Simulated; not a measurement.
Reactions of C$_{2}$H$_{9}$AlSi (`C[CH2][AlH][SiH3]`).

Calculated with an electronic-structure code (gas phase, PBE0-D4/def2-TZVP geometries, no zero-point term in ΔE). CCSD(T)/CBS adds triple-zeta CCSD(T) − MP2 to the extrapolated MP2 energy (def2 sets, frozen cores). This one scheme is used for every species. def2 core potentials past Kr. For Br, Ga, Sn, Te outer-core shells are correlated without core-valence functions, which leaves a few kJ/mol of doubt a bond. Scalar relativity is left out up to krypton. Each species was taken in one conformer, which may not be the lowest.

Question: Order these by ΔE at CCSD(T)/CBS, lowest first. (An estimate is asked.)
A. `C[CH2][AlH][SiH3]` + `F[C]1=C[CH2][AlH]1` → `C[CH2][AlH2]` + `F[C]1=C([SiH3])[CH2][AlH]1`
B. `C[CH2][AlH][SiH3]` + `[OH][Ga]([OH])[Br]` → `C[O][Ga]([OH])[Br]` + `[CH3][AlH][SiH3]`
C. `C[CH2][AlH][SiH3]` + `CSC(C)C` → `[CH3][AlH][SiH3]` + `CCSC(C)C`
D. `C[CH2][AlH][SiH3]` + NH₃ → `[NH2][AlH][SiH3]` + `CC`
E. `C[CH2][AlH][SiH3]` + `[SH][Sn]([Cl])([Cl])[Cl]` → `C[CH2][AlH][SH]` + `[SiH3][Sn]([Cl])([Cl])[Cl]`
F. `C[CH2][AlH][SiH3]` + `CNCF` → `CN([SiH3])CF` + `C[CH2][AlH2]`
G. `C[CH2][AlH][SiH3]` + `FC#C[TeH]` → `C[CH2][AlH][TeH]` + `FC#C[SiH3]`
H. `C[CH2][AlH][SiH3]` + `CSS[SiH3]` → `[SiH3][AlH][S][SiH3]` + `CCSC`

Answer: G (-2.05 eV), H (-1.36 eV), D (-1.20 eV), E (-1.10 eV), F (-0.33 eV), C (-0.19 eV), A (-0.01 eV), B (+0.45 eV).

Largest T1 diagnostic: 0.013, for `FC#C[SiH3]`.

Wall times of runs on species here: PBE0-D4/def2-TZVP vibrational analysis (18 runs), 7.5 s to 9.2 min each. They ran on 2 to 4 threads of various AMD EPYC, Arm Neoverse and Intel Xeon processors (where recorded), plus one NVIDIA H100 GPU for one of the runs. Some shared hosts and GPUs; development build.
